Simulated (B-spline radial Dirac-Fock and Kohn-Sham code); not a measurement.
**Bh⁸⁴⁺: scattering cross sections and density moments**

System: the Bh⁸⁴⁺ ion, [Ar] 3d5 (predicted ground configuration).

Input of the calculation (task.json; shells as n, l, electrons):

```json
{"items": [{
  "Z": 107,
  "q": 84,
  "cfg": [[1, 0, 2], [2, 0, 2], [2, 1, 6], [3, 0, 2], [3, 1, 6], [3, 2, 5]],
  "A": 270,
  "rrms": 5.9733,
  "do": ["scatter"],
  "s": [0.0, 0.05, 0.1, 0.15, 0.2, 0.25, 0.3, 0.35, 0.4, 0.45, 0.5, 0.6, 0.7, 0.8, 0.9, 1.0, 1.1, 1.2, 1.4, 1.6, 1.8, 2.0, 2.5, 3.0, 3.5, 4.0, 5.0, 6.0],
  "pz": [0, 0.1, 0.2, 0.3, 0.4, 0.5, 0.6, 0.8, 1.0, 1.2, 1.4, 1.6, 1.8, 2.0, 2.5, 3.0, 4.0, 5.0, 7.0, 10.0, 15.0, 20.0, 30.0, 40.0, 60.0, 100.0],
  "hv_scatter": [2000, 8047.8, 10000, 20000, 30000, 50000, 200000, 1000000]
}]}
```

Command: `python xray_run.py task.json out`

Method: Dirac-Fock densities. Computed with a B-spline atomic structure program.

* Sum of ⟨r⟩: 1.827 bohr
* Sum of ⟨r²⟩: 0.2108 bohr²
* Sum of ⟨1/r⟩: 784.45 per bohr
* Langevin diamagnetic susceptibility: -0.167 × 10⁻⁶ cm³/mol
* Lamb shielding (α²/3)Σ⟨1/r⟩: 13920 ppm

Coherent scattering is the Thomson cross section weighted by f₀², without anomalous dispersion; incoherent scattering is Klein-Nishina weighted by S. The Lamb formula is the non-relativistic shielding expression. Electron correlation is left out. A dash stands where the photon energy is too low for the impulse approximation behind that column.

| hν (keV) | coherent (b) | incoherent (b) | incoherent per electron (b) |
| --- | --- | --- | --- |
| 2 | 351.3 | – | – |
| 8.0478 | 342.1 | – | – |
| 10 | 337.0 | – | – |
| 20 | 298.3 | – | – |
| 30 | 249.3 | – | – |
| 50 | 162.9 | – | – |
| 200 | 25.19 | 6.673 | 0.290 |
| 1000 | 1.536 | 4.595 | 0.200 |

Incoherent scattering overtakes coherent scattering between 200 and 1000 keV.
